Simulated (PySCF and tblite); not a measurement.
Values are calculated unless marked as measured or tabulated.
C₆H₄N₂O₂, numbered as in [CH:1]#[C:2][c:3]1[n:4][nH:5][cH:6][c:7]1[C:8](=[O:9])[OH:10].

Conformers came from 150 starts (ETKDG, MMFF94s, GFN2-xTB); geometries are GFN2-xTB. Energies: CAM-B3LYP-D3(BJ)/pcSseg-1 (IEF-PCM, chloroform), with GFN2-xTB thermal terms (modes under about 100 cm⁻¹ blended into free rotors). Symmetry numbers and mirror images are counted. Conformers within 2.5 kcal/mol (GFN2-xTB free energy) were kept, 4 at most. GIAO shieldings: CAM-B3LYP/pcSseg-1 (IEF-PCM, chloroform). Shifts are against TMS (¹H), TMS (¹³C) at the same level. Programs: PySCF with density fitting and tblite.

Task: Predict the averaged NMR shifts at 298.15 K.

Result: ¹H: 8.33 (H6, 1H), 3.28 (H1, 1H) ppm. ¹³C: 173.5 (C8), 146.2 (C6), 145.4 (C3), 125.5 (C7), 95.6 (C1), 80.4 (C2) ppm.

Task: How do the conformers differ?

Result: Torsions listed: C3–C7–C8–O10, O9–C8–O10–H10.
```tsv
conformer	shape	weight %
1	180°, 0°	59.8
2	0°, 0°	40.2
```

| signal | 1 | 2 | average |
| --- | --- | --- | --- |
| H1 | 3.30 | 3.26 | 3.28 |
| H6 | 8.28 | 8.40 | 8.33 |
| C1 | 95.9 | 95.1 | 95.6 |
| C2 | 80.0 | 81.1 | 80.4 |
| C3 | 145.9 | 144.6 | 145.4 |
| C6 | 145.6 | 147.1 | 146.2 |
| C7 | 124.9 | 126.4 | 125.5 |
| C8 | 173.0 | 174.4 | 173.5 |

The minima are those of GFN2-xTB; planar forms about aryl–S or allylic bonds may be saddles in DFT. H on N, O and S are left out: they exchange, and hydrogen bonds move them by several ppm. Shifts are unscaled: against experiment ¹³C can be off by 15 ppm or more and ¹H by 0.8 ppm.


Conformer gaps in pcSseg-1 on xTB geometries can be 2 kcal/mol off for S=O, P=O and other polar bonds.

Run time: the calculation behind this (14 atoms in its input) needed 1.8 min of wall time on one thread of Intel Xeon Platinum 8375C. The host was shared with other jobs, which can slow a run.
